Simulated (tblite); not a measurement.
C6H15PSi.
Atom-mapped SMILES: `[CH3:1][CH2:2][C@@H:3]1[C@H:4]([SiH3:5])[P:6]1[CH2:7][CH3:8]` (hydrogens: H9, H10, H11 on C1; H12, H13 on C2; H14 on C3; H15 on C4; H16, H17, H18 on Si5; H19, H20 on C7; H21, H22, H23 on C8)

Cartesian coordinates in Å at the GFN2-xTB level; atoms count from 1:
```xyz
23
C6H15PSi angstrom
C     -2.7291   -0.9272    0.3718
C     -1.5561   -0.8236   -0.5985
C     -0.3008   -0.3544    0.0982
C     -0.0701    1.1012    0.4138
Si    -1.2376    2.5016   -0.0707
P      1.0570    0.4101   -0.8965
C      2.5357   -0.0764    0.1507
C      3.1715   -1.3633   -0.3621
H     -2.9618    0.0484    0.7914
H     -2.4885   -1.6053    1.1887
H     -3.6119   -1.3047   -0.1392
H     -1.3672   -1.8052   -1.0428
H     -1.8069   -0.1364   -1.4081
H      0.0286   -1.0501    0.8693
H      0.4294    1.2767    1.3645
H     -0.4703    3.7478   -0.0134
H     -1.7744    2.3225   -1.4182
H     -2.3355    2.5656    0.9021
H      3.2592    0.7423    0.0893
H      2.2354   -0.1864    1.1960
H      4.0499   -1.6188    0.2285
H      3.4749   -1.2491   -1.4011
H      2.4638   -2.1887   -0.3036
```

Method: GFN2-xTB as coded in tblite; computed harmonic values from a numerical Hessian at the method's own geometry, unscaled. Errors from tens to a few hundred cm⁻¹ against measured bands are possible. Modes of hydrogen on silicon can be 10 to 20 % off. One conformer, not necessarily the lowest.

Harmonic wavenumbers (cm⁻¹): 34.5, 44.3, 106.8, 123.4, 136.7, 151.7, 178.5, 208.4, 235.5, 275.8, 298.7, 330.3, 444.3, 517.4, 563.7, 666.0, 679.4, 699.6, 739.5, 774.0, 781.0, 792.8, 802.3, 828.2, 920.0, 938.8, 980.8, 1000.6, 1014.1, 1047.0, 1067.1, 1080.5, 1091.0, 1196.8, 1228.0, 1231.0, 1244.1, 1258.1, 1308.6, 1350.0, 1409.4, 1409.8, 1450.2, 1485.8, 1497.1, 1500.0, 1500.4, 1502.4, 2219.3, 2254.3, 2276.1, 2936.2, 2945.7, 2951.7, 2957.4, 2972.4, 2990.8, 3012.8, 3019.5, 3025.7, 3028.8, 3033.5, 3042.8.

A = 1891, B = 888.4, C = 669.7 MHz; mass 146.068 u (most abundant isotopes); point group C1, symmetry number 1.

Q: Zero-point energy?

A: ½Σν̃ = 41396 cm⁻¹ = 495.21 kJ/mol.

Q: Give the ideal-gas entropy at 298.15 K and 1 bar in the rigid-rotor, harmonic-oscillator model (classical rotation).

A: Translation 171.02, rotation 125.67, vibration 160.53: S = 457.2 J/(mol K).

Q: And Cp and H(298.15 K) − H(0)?

A: Cp = 190.79 J/(mol K), of which vibrations give 157.53 (their classical limit is 63 R = 523.8); H(298.15 K) − H(0) = 34.39 kJ/mol without the zero-point energy, 24.47 from vibrations.

Q: Which modes carry the vibrational entropy at 298.15 K?

A: 34.5 cm⁻¹: 23.23; 44.3 cm⁻¹: 21.16; 106.8 cm⁻¹: 13.92; 123.4 cm⁻¹: 12.75; 136.7 cm⁻¹: 11.92; 151.7 cm⁻¹: 11.09 J/(mol K); the other 57 give 66.47 together.

Q: What must be added to the electronic energy to get the Gibbs energy at 298.15 K and 1 bar?

A: ZPE + [H(298.15 K) − H(0)] − T·S = 495.21 + 34.39 − 136.32 = 393.28 kJ/mol.

Q: How do the functions run with temperature in this model?

A: 
| T (K) | S (J/(mol K)) | Cp (J/(mol K)) | H − H(0) (kJ/mol) | G − H(0) (kJ/mol) | ln q(vib) |
| --- | --- | --- | --- | --- | --- |
| 150 | 354.5 | 118.4 | 11.62 | -41.55 | 4.38 |
| 250 | 425.9 | 166.1 | 25.79 | -80.67 | 7.83 |
| 400 | 520.4 | 240.9 | 56.41 | -151.75 | 12.77 |
| 600 | 633.8 | 319.2 | 112.88 | -267.41 | 19.12 |
| 900 | 779.0 | 396.1 | 221.10 | -480.03 | 28.05 |

q(vib) and H(0) count from the zero-point level.

Hindered rotation and anharmonicity are outside this model. Other conformers, if any are populated, would add a mixing term that is left out. The structure is chiral; the term R ln 2 for an equal mix with its mirror image is left out.

Run time: the GFN2-xTB harmonic vibrations run behind this (23 atoms in its input) needed 1.1 s on one thread of Arm Neoverse V1. The host was shared with other jobs.
